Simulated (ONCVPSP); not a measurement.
## Building the ONCV potential for Ra (Wu-Cohen, scalar-relativistic).

Input for ONCVPSP 4.0.1:

```
# ATOM AND REFERENCE CONFIGURATION
# atsym  z   nc   nv     iexc    psfile
  Ra 88.00   13    3  -118130      upf
#
#   n    l    f
    1    0    2.00
    2    0    2.00
    2    1    6.00
    3    0    2.00
    3    1    6.00
    3    2   10.00
    4    0    2.00
    4    1    6.00
    4    2   10.00
    4    3   14.00
    5    0    2.00
    5    1    6.00
    5    2   10.00
    6    0    2.00
    6    1    6.00
    7    0    1.00
#
# PSEUDOPOTENTIAL AND OPTIMIZATION
# lmax
    2
#
#   l,   rc,      ep,       ncon, nbas, qcut
    0    2.25    0.00    4    8    5.10
    1    3.05    0.00    4    8    4.20
    2    2.50    0.07    4    7    3.60
#
# LOCAL POTENTIAL
# lloc, lpopt,  rc(5),   dvloc0
    4    5    2.10   -1.00
#
# VANDERBILT-KLEINMAN-BYLANDER PROJECTORs
# l, nproj, debl
    0    2    2.00
    1    1    2.10
    2    1    1.10
#
# MODEL CORE CHARGE
# icmod, fcfact, rcfact
    0    0.00    0.00
#
# LOG DERIVATIVE ANALYSIS
# epsh1, epsh2, depsh
   -3.00    5.00    0.02
#
# OUTPUT GRID
# rlmax, drl
    6.00    0.01
#
# TEST CONFIGURATIONS
# ncnf
    4
# nvcnf
#   n    l    f
    3
    6    0    2.00
    6    1    6.00
    7    0    2.00
#
    3
    6    0    2.00
    6    1    6.00
    7    0    0.00
#
    3
    6    0    2.00
    6    1    6.00
    7    0    1.50
#
    4
    6    0    2.00
    6    1    6.00
    7    0    0.00
    6    2    1.00
#
```

Command:

```bash
oncvpsp.x < Ra.dat > Ra.out
```

Resulting log (shortened: citation, most of the input echo, consistency checks and plot data are left out):

```
ONCVPSP  (Optimized Norm-Conservinng Vanderbilt PSeudopotential)
scalar-relativistic version 4.0.1

#   n    l    f        energy (Ha)
    1    0    2.00    -3.8308127E+03
    2    0    2.00    -7.0417198E+02
    2    1    6.00    -5.9312221E+02
    3    0    2.00    -1.7482598E+02
    3    1    6.00    -1.4364497E+02
    3    2   10.00    -1.1479000E+02
    4    0    2.00    -4.3044449E+01
    4    1    6.00    -3.2846712E+01
    4    2   10.00    -2.1976267E+01
    4    3   14.00    -1.0226901E+01
    5    0    2.00    -9.1212686E+00
    5    1    6.00    -6.0755381E+00
    5    2   10.00    -2.7525831E+00
    6    0    2.00    -1.4963710E+00
    6    1    6.00    -8.1725962E-01
    7    0    1.00    -2.8115263E-01

Reference configufation results
  iterations    24
  all-electron total energy (Ha)   -2.49725931D+04

Begin loop to  construct optimized pseudo wave functions
and semi-local pseudopoentials for all angular momenta

Calculating optimized projector #   1

 for l=   0

    Fraction of norm inside rc  0.862509
    Optimizing pswf for qcut=   5.11 a_B^-1,  ecut=  13.05 Ha
    Residual kinetic energy error=  1.16D-05 Ha

    Energy error per electron        Cutoff
         Ha          eV             Ha
         0.01000     0.27211        7.63
         0.00100     0.02721        9.84
         0.00010     0.00272       11.45
         0.00001     0.00027       14.60

Calculating optimized projector #   2

 for l=   0

    Fraction of norm inside rc  0.060756
    Optimizing pswf for qcut=   5.11 a_B^-1,  ecut=  13.05 Ha
    Residual kinetic energy error=  7.04D-06 Ha

    Energy error per electron        Cutoff
         Ha          eV             Ha
         0.01000     0.27211        6.30
         0.00100     0.02721        9.00
         0.00010     0.00272       11.02
         0.00001     0.00027       13.23

Calculating optimized projector #   1

 for l=   1

    Fraction of norm inside rc  0.907725
    Optimizing pswf for qcut=   4.20 a_B^-1,  ecut=   8.83 Ha
    Residual kinetic energy error=  1.28D-06 Ha

    Energy error per electron        Cutoff
         Ha          eV             Ha
         0.01000     0.27211        2.55
         0.00100     0.02721        3.61
         0.00010     0.00272        6.12
         0.00001     0.00027        7.58

WARNING wellstate: moderately localized bound state found for n= 6 l=  2
WARNING scattering state with energy  0.05000000
WARNING will be used for the first projector

   Wellstate for l =  2  n =  7
     eigenvalue =   0.0500
     asymptotic potential =   0.5500
     half-point radius = 10.0725

Calculating optimized projector #   1

 for l=   2

    Fraction of norm inside rc  0.116038
    Optimizing pswf for qcut=   3.60 a_B^-1,  ecut=   6.49 Ha
    Residual kinetic energy error=  8.22D-05 Ha

    Energy error per electron        Cutoff
         Ha          eV             Ha
         0.01000     0.27211        2.21
         0.00100     0.02721        3.28
         0.00010     0.00272        6.17
         0.00001     0.00027       20.31

Construct Vanderbilt / Kleinmman-Bylander projectors

B matrix Hermiticity error, ll=   0
   1   2    1.0261E-04

  Orthonormal projector coefficients  6.1007E+00  7.2618E-01

Pseudoatom total energy  -24.075898

Diagnostic tests using Vanderbilt-Kleinman-Bylander pseudopotentials
  1 or more projectors used as specified by nproj input data

   l    rcore       rmatch      e in        delta e   norm test  slope test

   0   2.2549441   2.3234091  -1.4963710  -0.0000011   1.0001082   1.0001113
   0   2.2549441   2.3234091  -0.2811526   0.0000021   1.0000356   1.0000328

   1   3.0593756   3.1522649  -0.8172596  -0.0000002   0.9999986   1.0000003

   2   2.5113049   2.5875535   0.0500000   0.0000031   1.0000020   1.0000020

 Testing for bound ghosts
   n   l    E NL Schr. Eq   E Basis Diag.   E Cutoff

   1   0       -1.496372       -1.496371     51.83
   2   0       -0.281151       -0.249994     51.83

   2   1       -0.817260       -0.817258     23.94

   3   2       -0.225370       -0.218497     29.14

 Testing for highly-localized positive-energy ghosts
       l    <radius>/rc     E Basis Diag.   E Cutoff

       0        0.263315        1.950943     51.83  WARNING - GHOST(+)

Test configuration 0

   n   l     f        eae           eps        diff
   1   0  2.0000-3830.81266140
   2   0  2.0000 -704.17198064
   2   1  6.0000 -593.12221180
   3   0  2.0000 -174.82598028
   3   1  6.0000 -143.64497067
   3   2 10.0000 -114.79000425
   4   0  2.0000  -43.04444910
   4   1  6.0000  -32.84671173
   4   2 10.0000  -21.97626660
   4   3 14.0000  -10.22690117
   5   0  2.0000   -9.12126862
   5   1  6.0000   -6.07553805
   5   2 10.0000   -2.75258309
   6   0  2.0000   -1.49637099   -1.49637214   -1.15D-06
   6   1  6.0000   -0.81725962   -0.81725987   -2.47D-07
   7   0  1.0000   -0.28115263   -0.28115057    2.06D-06

    Total energies and differences
      AE_ref= -2.49725931D+04  AE_tst= -2.49725931D+04  dif=  0.00D+00
      PS_ref= -2.40758976D+01  PS_tst= -2.40758976D+01  dif= -1.78D-14
      PSP excitation error=  1.78D-14

Test configuration 1

   n   l     f        eae           eps        diff
   1   0  2.0000-3830.60057815
   2   0  2.0000 -703.96004592
   2   1  6.0000 -592.91028817
   3   0  2.0000 -174.61408395
   3   1  6.0000 -143.43307858
   3   2 10.0000 -114.57810835
   4   0  2.0000  -42.83264068
   4   1  6.0000  -32.63492264
   4   2 10.0000  -21.76449384
   4   3 14.0000  -10.01513618
   5   0  2.0000   -8.90982626
   5   1  6.0000   -5.86423778
   5   2 10.0000   -2.54159238
   6   0  2.0000   -1.28653136   -1.28683996   -3.09D-04
   6   1  6.0000   -0.60966964   -0.60981671   -1.47D-04
   7   0  2.0000   -0.12150454   -0.12150160    2.94D-06

    Total energies and differences
      AE_ref= -2.49725931D+04  AE_tst= -2.49727933D+04  dif= -2.00D-01
      PS_ref= -2.40758976D+01  PS_tst= -2.42761788D+01  dif= -2.00D-01
      PSP excitation error=  3.38D-05

Test configuration 2

   n   l     f        eae           eps        diff
   1   0  2.0000-3831.06018707
   2   0  2.0000 -704.41922765
   2   1  6.0000 -593.36943570
   3   0  2.0000 -175.07315676
   3   1  6.0000 -143.89213867
   3   2 10.0000 -115.03718015
   4   0  2.0000  -43.29145574
   4   1  6.0000  -33.09368084
   4   2 10.0000  -22.22320432
   4   3 14.0000  -10.47382433
   5   0  2.0000   -9.36757279
   5   1  6.0000   -6.32157129
   5   2 10.0000   -2.99803963
   6   0  2.0000   -1.73923473   -1.73851980    7.15D-04
   6   1  6.0000   -1.05490959   -1.05450598    4.04D-04

    Total energies and differences
      AE_ref= -2.49725931D+04  AE_tst= -2.49722248D+04  dif=  3.68D-01
      PS_ref= -2.40758976D+01  PS_tst= -2.37076548D+01  dif=  3.68D-01
      PSP excitation error= -1.34D-05

Test configuration 3

   n   l     f        eae           eps        diff
   1   0  2.0000-3830.70168321
   2   0  2.0000 -704.06109358
   2   1  6.0000 -593.01133149
   3   0  2.0000 -174.71511746
   3   1  6.0000 -143.53411044
   3   2 10.0000 -114.67914162
   4   0  2.0000  -42.93364056
   4   1  6.0000  -32.73591504
   4   2 10.0000  -21.86547991
   4   3 14.0000  -10.11611925
   5   0  2.0000   -9.01068449
   5   1  6.0000   -5.96504069
   5   2 10.0000   -2.64227378
   6   0  2.0000   -1.38676495   -1.38695228   -1.87D-04
   6   1  6.0000   -0.70903040   -0.70911976   -8.94D-05
   7   0  1.5000   -0.19977987   -0.19977941    4.61D-07

    Total energies and differences
      AE_ref= -2.49725931D+04  AE_tst= -2.49727132D+04  dif= -1.20D-01
      PS_ref= -2.40758976D+01  PS_tst= -2.41960357D+01  dif= -1.20D-01
      PSP excitation error=  2.12D-05

Test configuration 4

   n   l     f        eae           eps        diff
   1   0  2.0000-3830.77548645
   2   0  2.0000 -704.13307614
   2   1  6.0000 -593.08334092
   3   0  2.0000 -174.78729188
   3   1  6.0000 -143.60629151
   3   2 10.0000 -114.75118703
   4   0  2.0000  -43.00596537
   4   1  6.0000  -32.80822705
   4   2 10.0000  -21.93774487
   4   3 14.0000  -10.18839099
   5   0  2.0000   -9.08283647
   5   1  6.0000   -6.03710661
   5   2 10.0000   -2.71383017
   6   0  2.0000   -1.45795431   -1.45929698   -1.34D-03
   6   1  6.0000   -0.78267322   -0.78335678   -6.84D-04
   6   2  1.0000   -0.20008753   -0.20091017   -8.23D-04

    Total energies and differences
      AE_ref= -2.49725931D+04  AE_tst= -2.49725350D+04  dif=  5.80D-02
      PS_ref= -2.40758976D+01  PS_tst= -2.40186937D+01  dif=  5.72D-02
      PSP excitation error=  8.17D-04
```

The run took about 3.4 s on one core of a shared server CPU.
